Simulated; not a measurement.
Reactions of BBr$_{3}$, SMILES `BrB(Br)Br`.

Isolated molecules relaxed with PBE0-D4/def2-TZVP; ΔE leaves out vibrations. CCSD(T)/CBS adds triple-zeta CCSD(T) − MP2 to the extrapolated MP2 energy (def2 sets, frozen cores). This one scheme is used for every species, atoms too. DFT in def2-TZVPP. No spin–orbit coupling; open shells (•) take unrestricted orbitals. Spin–orbit coupling would lower the free atoms: a little for B; clearly for Br. Bonds to Br, Ge are less sure, by a few kJ/mol each and by 10 to 20 or more in all where they break to atoms, as the def2 sets lack core-valence functions. Scalar relativity is left out up to krypton. Each species was taken in one conformer, which may not be the lowest.

| reaction | PBE-D4 (kJ/mol) | B2PLYP (kJ/mol) | MP2/CBS(def2) (kJ/mol) | CCSD/CBS(def2) (kJ/mol) | CCSD(T)/CBS(def2) (kJ/mol) |
| --- | --- | --- | --- | --- | --- |
| `BrB(Br)Br` + `[NH2][Ge][NH2]` → `NB(Br)Br` + `[NH2][Ge][Br]` | -148 | -151 | -137 | -146 | -143 |
| `BrB(Br)Br` + HCl → `ClB(Br)Br` + HBr | -10 | -11 | -4 | -7 | -7 |
| `BrB(Br)Br` + H–F → `FB(Br)Br` + HBr | -60 | -71 | -45 | -62 | -57 |
| `BrB(Br)Br` + `BF` → `FB(Br)Br` + `BBr` | -7 | -9 | 1 | -9 | -7 |
| `BrB(Br)Br` + H₂O → `OB(Br)Br` + HBr | -60 | -70 | -50 | -63 | -59 |
| `BrB(Br)Br` + NH₃ → `NB(Br)Br` + HBr | -57 | -64 | -52 | -62 | -58 |
| `BrB(Br)Br` + H₂ → `BrBBr` + HBr | 51 | 39 | 61 | 39 | 46 |
| `BrB(Br)Br` → B• + 3 Br• | 1224 | 1141 | 1260 | 1140 | 1177 |
| `BrB(Br)Br` + CH₃OH → `COB(Br)Br` + HBr | -66 | -75 | -64 | -72 | -70 |
| `BrB(Br)Br` + `CO[Si](Cl)(Cl)Cl` → `COB(Br)Br` + `Cl[Si](Cl)(Cl)Br` | -47 | -42 | -41 | -42 | -42 |

Largest T1 diagnostic: 0.014, for B•.

Wall times of runs on species here (2 to 9 atoms): PBE-D4/def2-TZVPP single point (20 runs), 0.1 to 3.2 s each; PBE0-D4/def2-TZVPP single point (20 runs), 0.05 to 5.5 s each; PBE0-D4/def2-TZVP relaxation (20 runs), 0.15 to 37 s each; CCSD(T)/def2-TZVPP single point (20 runs), 0.1 s to 4.5 min each; PBE0-D4/def2-TZVP vibrational analysis (20 runs), 0.15 s to 3.6 min each. They ran on 2 to 4 threads of various AMD EPYC, Arm Neoverse and Intel Xeon processors (where recorded). Some hosts were shared, and the program was a development build.
